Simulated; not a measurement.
CF7Si, doublet: a relaxation.

The input file, in.yaml:

```yaml
crystal:
  periodic: [false, false, false]
  atoms:
    - {symbol: F, position_ang: [-0.494187, -0.194436, 0.450705]}
    - {symbol: Si, position_ang: [-0.393109, 0.503033, -1.667185]}
    - {symbol: F, position_ang: [0.708980, -0.592478, -1.968518]}
    - {symbol: F, position_ang: [-1.084521, 0.888929, -3.023595]}
    - {symbol: F, position_ang: [0.367387, 1.803314, -1.160502]}
    - {symbol: C, position_ang: [0.071105, -0.521085, 1.574944]}
    - {symbol: F, position_ang: [0.135183, -1.822768, 1.645664]}
    - {symbol: F, position_ang: [1.290484, -0.023797, 1.582140]}
    - {symbol: F, position_ang: [-0.601124, -0.040613, 2.566347]}
basis:
  gaussian: {orbitals: def2-TZVP}
magnetization: {spin_polarized: true, initial_magnetization: 1}
hamiltonian: {xc: pbe0, dispersion: d4}
relax: {f_tol: 0.005, max_steps: 200}
```

Launched with

```bash
dft run in.yaml --threads 4 --pin off --events-out ev --progress --plain --max-ram 66560MiB --backend cuda --devices 0, --max-vram 37GiB
```

Output of the program:

```
Functional definition: PBE0
  name "PBE0"
  cite "Adamo & Barone, J. Chem. Phys. 110, 6158 (1999) doi:10.1063/1.478522"
  cite "Perdew, Burke & Ernzerhof, Phys. Rev. Lett. 77, 3865 (1996) doi:10.1103/PhysRevLett.77.3865"
  parent pbe
  parameter a = 0.25
  parameter kappa = 0.804
  parameter beta = 0.06672455060314922
  exchange = (1 - a)*pbe_x(kappa = kappa, mu = beta*pi^2/3) + a*exact_x
  correlation = pbe_c(beta = beta)
1540 factors; their error is unknown
mean field evaluation 1: about -27916.8072 eV, gradient 4.9e1 eV
mean field evaluation 2: about -27909.9058 eV, gradient 7.2e1 eV
mean field evaluation 4: about -27923.0970 eV, gradient 2.0e0 eV
mean field evaluation 8: about -27923.2185 eV, gradient 3.3e-2 eV
mean field evaluation 16: about -27923.2185 eV, gradient 1.9e-5 eV
mean field -27923.21851508 eV, -1026.1593533919 hartree, gradient 1.9e-5 eV, S^2 0.751158; 0 other end points of the search recorded, 0 dependent functions left out
the calculation of the forces begins
reference -27923.21854040 eV, -1026.1593543223 hartree; 42, 41 occupied and 243, 244 virtual orbitals, 1540 factors
relax step   1: F+E_penalty+E_count = -27923.37989514 eV  Δ(F+E_penalty+E_count) = +0.000e0 eV  max|allowed force component| = 1.783e0 eV/Å  Δτ_max = 0.0000 Å  (30 SCF iters, accepted)
relax step   2: F+E_penalty+E_count = -27923.67567156 eV  Δ(F+E_penalty+E_count) = -2.958e-1 eV  max|allowed force component| = 8.559e-1 eV/Å  Δτ_max = 0.1961 Å  (32 SCF iters, accepted)
relax step   3: F+E_penalty+E_count = -27923.83263189 eV  Δ(F+E_penalty+E_count) = -1.570e-1 eV  max|allowed force component| = 4.994e-1 eV/Å  Δτ_max = 0.1958 Å  (32 SCF iters, accepted)
relax step   4: F+E_penalty+E_count = -27923.90283024 eV  Δ(F+E_penalty+E_count) = -7.020e-2 eV  max|allowed force component| = 7.975e-1 eV/Å  Δτ_max = 0.2000 Å  (32 SCF iters, accepted)
relax step   5: F+E_penalty+E_count = -27923.93950169 eV  Δ(F+E_penalty+E_count) = -3.667e-2 eV  max|allowed force component| = 1.815e-1 eV/Å  Δτ_max = 0.1995 Å  (39 SCF iters, accepted)
relax step   6: F+E_penalty+E_count = -27923.93861601 eV  Δ(F+E_penalty+E_count) = +8.857e-4 eV  max|allowed force component| = 3.091e-1 eV/Å  Δτ_max = 0.1982 Å  (39 SCF iters, rejected (line search))
relax step   7: F+E_penalty+E_count = -27923.94400755 eV  Δ(F+E_penalty+E_count) = -4.506e-3 eV  max|allowed force component| = 2.101e-1 eV/Å  Δτ_max = 0.0970 Å  (33 SCF iters, accepted)
relax step   8: F+E_penalty+E_count = -27923.94762364 eV  Δ(F+E_penalty+E_count) = -3.616e-3 eV  max|allowed force component| = 4.262e-2 eV/Å  Δτ_max = 0.1000 Å  (32 SCF iters, accepted)
relax step   9: F+E_penalty+E_count = -27923.95029851 eV  Δ(F+E_penalty+E_count) = -2.675e-3 eV  max|allowed force component| = 6.547e-2 eV/Å  Δτ_max = 0.0860 Å  (32 SCF iters, accepted)
relax step  10: F+E_penalty+E_count = -27923.94495811 eV  Δ(F+E_penalty+E_count) = +5.340e-3 eV  max|allowed force component| = 4.841e-1 eV/Å  Δτ_max = 0.1927 Å  (40 SCF iters, rejected (line search))
relax step  11: F+E_penalty+E_count = -27923.95288211 eV  Δ(F+E_penalty+E_count) = -2.584e-3 eV  max|allowed force component| = 8.937e-2 eV/Å  Δτ_max = 0.0942 Å  (33 SCF iters, accepted)
relax step  12: F+E_penalty+E_count = -27923.95375001 eV  Δ(F+E_penalty+E_count) = -8.679e-4 eV  max|allowed force component| = 1.903e-1 eV/Å  Δτ_max = 0.0975 Å  (33 SCF iters, accepted)
relax step  13: F+E_penalty+E_count = -27923.95551672 eV  Δ(F+E_penalty+E_count) = -1.767e-3 eV  max|allowed force component| = 9.008e-2 eV/Å  Δτ_max = 0.0188 Å  (34 SCF iters, accepted)
relax step  14: F+E_penalty+E_count = -27923.95661745 eV  Δ(F+E_penalty+E_count) = -1.101e-3 eV  max|allowed force component| = 1.819e-2 eV/Å  Δτ_max = 0.0523 Å  (33 SCF iters, accepted)
relax step  15: F+E_penalty+E_count = -27923.95708535 eV  Δ(F+E_penalty+E_count) = -4.679e-4 eV  max|allowed force component| = 3.374e-2 eV/Å  Δτ_max = 0.0559 Å  (32 SCF iters, accepted)
relax step  16: F+E_penalty+E_count = -27923.95728625 eV  Δ(F+E_penalty+E_count) = -2.009e-4 eV  max|allowed force component| = 3.271e-2 eV/Å  Δτ_max = 0.0319 Å  (33 SCF iters, accepted)
relax step  17: F+E_penalty+E_count = -27923.95754314 eV  Δ(F+E_penalty+E_count) = -2.569e-4 eV  max|allowed force component| = 4.846e-2 eV/Å  Δτ_max = 0.0401 Å  (33 SCF iters, accepted)
relax step  18: F+E_penalty+E_count = -27923.95773503 eV  Δ(F+E_penalty+E_count) = -1.919e-4 eV  max|allowed force component| = 7.218e-2 eV/Å  Δτ_max = 0.0375 Å  (33 SCF iters, accepted)
relax step  19: F+E_penalty+E_count = -27923.95799692 eV  Δ(F+E_penalty+E_count) = -2.619e-4 eV  max|allowed force component| = 7.629e-2 eV/Å  Δτ_max = 0.0348 Å  (33 SCF iters, accepted)
relax step  20: F+E_penalty+E_count = -27923.95827916 eV  Δ(F+E_penalty+E_count) = -2.822e-4 eV  max|allowed force component| = 1.147e-1 eV/Å  Δτ_max = 0.0539 Å  (32 SCF iters, accepted)
relax step  21: F+E_penalty+E_count = -27923.95855757 eV  Δ(F+E_penalty+E_count) = -2.784e-4 eV  max|allowed force component| = 9.451e-2 eV/Å  Δτ_max = 0.0154 Å  (33 SCF iters, accepted)
relax step  22: F+E_penalty+E_count = -27923.95905427 eV  Δ(F+E_penalty+E_count) = -4.967e-4 eV  max|allowed force component| = 4.395e-2 eV/Å  Δτ_max = 0.0478 Å  (32 SCF iters, accepted)
relax step  23: F+E_penalty+E_count = -27923.95922889 eV  Δ(F+E_penalty+E_count) = -1.746e-4 eV  max|allowed force component| = 8.828e-2 eV/Å  Δτ_max = 0.0696 Å  (32 SCF iters, accepted)
relax step  24: F+E_penalty+E_count = -27923.95938092 eV  Δ(F+E_penalty+E_count) = -1.520e-4 eV  max|allowed force component| = 3.300e-2 eV/Å  Δτ_max = 0.0091 Å  (34 SCF iters, accepted)
relax step  25: F+E_penalty+E_count = -27923.95928372 eV  Δ(F+E_penalty+E_count) = +9.720e-5 eV  max|allowed force component| = 3.421e-2 eV/Å  Δτ_max = 0.0060 Å  (35 SCF iters, rejected (line search))
relax step  26: F+E_penalty+E_count = -27923.95941703 eV  Δ(F+E_penalty+E_count) = -3.611e-5 eV  max|allowed force component| = 6.501e-3 eV/Å  Δτ_max = 0.0029 Å  (35 SCF iters, accepted)
relax step  27: F+E_penalty+E_count = -27923.95946508 eV  Δ(F+E_penalty+E_count) = -4.804e-5 eV  max|allowed force component| = 7.389e-3 eV/Å  Δτ_max = 0.0254 Å  (33 SCF iters, accepted)
relax step  28: F+E_penalty+E_count = -27923.95948121 eV  Δ(F+E_penalty+E_count) = -1.614e-5 eV  max|allowed force component| = 1.249e-2 eV/Å  Δτ_max = 0.0151 Å  (33 SCF iters, accepted)
relax step  29: F+E_penalty+E_count = -27923.95948688 eV  Δ(F+E_penalty+E_count) = -5.671e-6 eV  max|allowed force component| = 3.616e-3 eV/Å  Δτ_max = 0.0024 Å  (27 SCF iters, accepted)
Total energy: -27923.95951313 eV, -1026.1865845679 hartree
Atom 0 at    -0.997520    -0.146796     1.139348 Å, force     0.001878    -0.001039     0.001674 eV/Å
Atom 1 at    -0.541325     0.629982    -2.130999 Å, force     0.001160    -0.000179    -0.000032 eV/Å
Atom 2 at     0.312954    -0.617093    -1.662475 Å, force    -0.000560     0.000879    -0.000518 eV/Å
Atom 3 at    -0.190852     0.912169    -3.646956 Å, force    -0.000126    -0.000252     0.001001 eV/Å
Atom 4 at    -0.076047     1.881308    -1.283993 Å, force    -0.000538    -0.000433    -0.000466 eV/Å
Atom 5 at     0.102800    -0.562503     1.745165 Å, force    -0.000694    -0.000489    -0.000011 eV/Å
Atom 6 at     0.325055    -1.820774     1.430326 Å, force    -0.000677     0.003293     0.001058 eV/Å
Atom 7 at     1.119712     0.178455     1.360676 Å, force    -0.000814    -0.001384     0.000909 eV/Å
Atom 8 at    -0.054580    -0.454648     3.048907 Å, force     0.000370    -0.000396    -0.003616 eV/Å
Dipole moment:    -0.217326    -0.046696     0.043583 e Å

[the SCF lines of later steps are left out]
```

The lines “mean field evaluation” count trial sets of orbitals through the whole run, from several starts and some on an approximate energy, so they need not fall steadily or lie above the final value.

The run took 55 s on 4 CPU threads of an AMD EPYC 7R13 and a share of one NVIDIA H100 (shared host), with 0.96 GiB of host memory at its peak.
